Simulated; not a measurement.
Program: an electronic-structure code.

input.yaml

```yaml
crystal:
  periodic: [false, false, false]
  atoms:
    - { symbol: Ta, position_ang: [-0.366851, -0.563222, -0.255404] }
    - { symbol: Cl, position_ang: [1.93323, -0.880877, -0.55587] }
    - { symbol: Cl, position_ang: [-0.052081, -0.145805, 2.061492] }
    - { symbol: O, position_ang: [-0.727152, -0.80442, -2.090555] }
    - { symbol: H, position_ang: [-0.852269, -0.962808, -3.03824] }
    - { symbol: "N", position_ang: [-1.001051, 1.29524, -0.3926] }
    - { symbol: H, position_ang: [-1.027726, 1.947672, 0.397551] }
    - { symbol: H, position_ang: [-1.344555, 1.717479, -1.260384] }
    - { symbol: F, position_ang: [-1.594518, -1.929295, 0.216955] }
    - { symbol: Si, position_ang: [1.767236, 3.159416, 2.171865] }
    - { symbol: H, position_ang: [1.754994, 2.571805, 3.553517] }
    - { symbol: H, position_ang: [2.477721, 4.486768, 2.196288] }
    - { symbol: H, position_ang: [0.351595, 3.394963, 1.711861] }
    - { symbol: H, position_ang: [-0.216851, -0.463222, -0.255404] }
basis:
  gaussian: { orbitals: def2-SVP }
hamiltonian:
  xc: pbe
neb:
  order_check: false
  images: 5
  f_tol: 0.03
  max_iterations: 8
  final_atoms:
    - { symbol: Ta, position_ang: [-0.79501184, 0.31711993, 0.60603303] }
    - { symbol: Cl, position_ang: [3.43179769, 0.80614328, -1.35941231] }
    - { symbol: Cl, position_ang: [-1.94897162, 1.00060375, 2.56395843] }
    - { symbol: O, position_ang: [0.47973952, -0.01489855, -0.72694957] }
    - { symbol: H, position_ang: [1.37513279, 0.07350846, -1.13421385] }
    - { symbol: "N", position_ang: [-1.90437406, 1.49284485, -0.52782906] }
    - { symbol: H, position_ang: [-2.80077527, 1.89305806, -0.2274396] }
    - { symbol: H, position_ang: [-1.79068491, 1.57939723, -1.54448789] }
    - { symbol: F, position_ang: [-1.04838764, -1.51027962, 1.07967838] }
    - { symbol: Si, position_ang: [1.08968316, 1.85674246, 1.70730283] }
    - { symbol: H, position_ang: [1.85345771, 1.04904029, 2.73403758] }
    - { symbol: H, position_ang: [2.17167886, 2.30968203, 0.71892727] }
    - { symbol: H, position_ang: [0.6360027, 3.13160927, 2.36941109] }
    - { symbol: H, position_ang: [3.03071391, 1.54132757, -0.33091534] }
  initial_path: idpp
```

Launched with:

```bash
$ dft run input.yaml --threads 4 --pin off --max-ram 5120MiB --backend cpu --events-out ev --progress --plain --runs-dir out
```

Question: What happens when this is run, and what is wrong with the input?

Answer: The last atom was typed 0.18 Å from the first. The program accepted the input, but its numbers aren't properties of this system. The run was cut off at its time limit.

```
WARN: NEB end point (image 0): max|allowed force component| = 4.803e3 eV/Å (the criterion of neb.relax_end_points is 1.000e-2). That is over neb.f_tol: it is no minimum, so the barrier can be far off. Relax it first
NEB end point (image 6): max|allowed force component| = 2.111e-2 eV/Å (the criterion of neb.relax_end_points is 1.000e-2)
NEB iter   1: max|band force component| = 1.091e2 eV/Å  barrier→ = 0.0000 eV  barrier← = 789.5356 eV  Δτ_max = 0.2000 Å  (857 SCF iters)
NEB iter   2: max|band force component| = 4.147e1 eV/Å  barrier→ = 0.0000 eV  barrier← = 789.5356 eV  Δτ_max = 0.2000 Å  (357 SCF iters)
NEB iter   3: max|band force component| = 2.226e1 eV/Å  barrier→ = 0.0000 eV  barrier← = 789.5356 eV  Δτ_max = 0.1982 Å  (315 SCF iters)
Error: SIGTERM received: run cancelled behind 405 evaluations of the mean field
```

Time and hardware: the PBE/def2-SVP path search behind this (14 atoms in its input) was stopped at its time limit after 90 s of wall time on 4 threads of Arm Neoverse V1, with a peak memory of 0.45 GiB. The host was shared, so the time is rough. The program was a development build.
